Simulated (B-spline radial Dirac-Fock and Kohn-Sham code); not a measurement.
These are calculated numbers from a radial B-spline solver; the model is Dirac-Fock (average of configuration) total-energy differences with a finite nucleus, the Breit interaction including its frequency dependence, and self-energy and vacuum-polarisation corrections. Free neutral atoms.

Task: Order these X-ray lines by photon energy, lowest first.
A. Ag Kβ2''
B. Pu Lγ6
C. Tc Kβ3
D. Cf Lβ7
E. Np Lβ3
F. Cm Lη

Result: F (17306.6 eV), E (17990.8 eV), D (19483.9 eV), C (20594.3 eV), B (22148.8 eV), A (25447.7 eV).
